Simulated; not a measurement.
The numbers below are computed, except where a source is named.
Correlation energies from several functionals, in hartree. Species: Pb2+ [Hg]; O+ [He] 2s2 2p3; Pb2+ [Hg]; Md71+ [Ar] 3d10 4s2; Sr [Kr] 5s2. Level of theory: non-relativistic Kohn-Sham, exchange-only B88, spin-polarised, spherical densities, point nucleus (a radial shooting solver on a logarithmic mesh with Libxc functionals). Every spin shell is full or empty, so the densities are truly spherical. Functionals are evaluated on that one density, not self-consistently.

| functional | Pb2+ | O+ | Pb2+ | Md71+ | Sr |
|---|---|---|---|---|---|
| PW92 | -8.4594 | -0.45878 | -8.4594 | -4.1082 | -3.4394 |
| VWN5 | -8.4937 | -0.46142 | -8.4937 | -4.1195 | -3.4545 |
| Chachiyo | -8.3686 | -0.44376 | -8.3686 | -4.0896 | -3.3907 |
| PBE | -4.9780 | -0.18719 | -4.9780 | -1.7584 | -1.8465 |
| PBEsol | -5.5695 | -0.22573 | -5.5695 | -2.0380 | -2.1116 |
| LYP | -4.3959 | -0.20703 | -4.3959 | -1.7283 | -1.8341 |
| PW91 | -5.3414 | -0.20831 | -5.3414 | -2.0511 | -2.0035 |
| AM05 | -7.9761 | -0.40953 | -7.9761 | -3.8175 | -3.1789 |
| TPSS | -4.9764 | -0.19247 | -4.9764 | -1.7631 | -1.8509 |
| revTPSS | -5.0170 | -0.20024 | -5.0170 | -1.7737 | -1.8807 |
| SCAN | -5.0093 | -0.18902 | -5.0093 | -1.7918 | -1.8548 |
| r2SCAN | -5.0253 | -0.19023 | -5.0253 | -1.7972 | -1.8704 |
| B95 | -6.1934 | -0.20736 | -6.1934 | -2.7082 | -2.2295 |
| Tao-Mo | -4.8694 | -0.16078 | -4.8694 | -1.7016 | -1.7664 |

Run times: 5 timed runs behind this took 0.1 to 0.31 s of wall time each (median 0.21 s), on one thread (processor not recorded).
